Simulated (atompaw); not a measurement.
## magnesium (Mg): PAW (atompaw) pseudisation with PBE, scalar-relativistic reference atom.

```json
{
 "Element": "Mg (Z = 12)",
 "Generator": "atompaw 4.2.0.5",
 "Type": "PAW",
 "Functional": "PBE",
 "Relativity": "scalar-relativistic",
 "Frozen core": "[He]",
 "Valence charge": "10",
 "Reference configuration": "2s2 2p6 3s1 3p1",
 "Partial waves": "2s (bound): rc 0.95 bohr; 3s (bound): rc 1.50 bohr; 2p (bound): rc 0.80 bohr; 3p (bound): rc 1.50 bohr",
 "Local potential": "vpsmatchnc scheme with l = 2 at 0 Ry, radius 1.35 bohr",
 "Core correction": "smooth core density matched at 1.20 bohr",
 "Augmentation charge": "sinc compensation charge, radius 1.20 bohr; PAW radius 1.50 bohr; waves and projectors: custom rrkj vanderbiltortho"
}
```

**Question.** Does this generation succeed?

**Answer.** No. atompaw 4.2.0.5 stopped with "atompaw: The overlap operator has at least one negative eigenvalue!": the overlap operator built from these waves and projectors is not positive definite.

Run time: the atompaw run behind this lasted 1.9 s of wall time on one thread (processor not recorded).
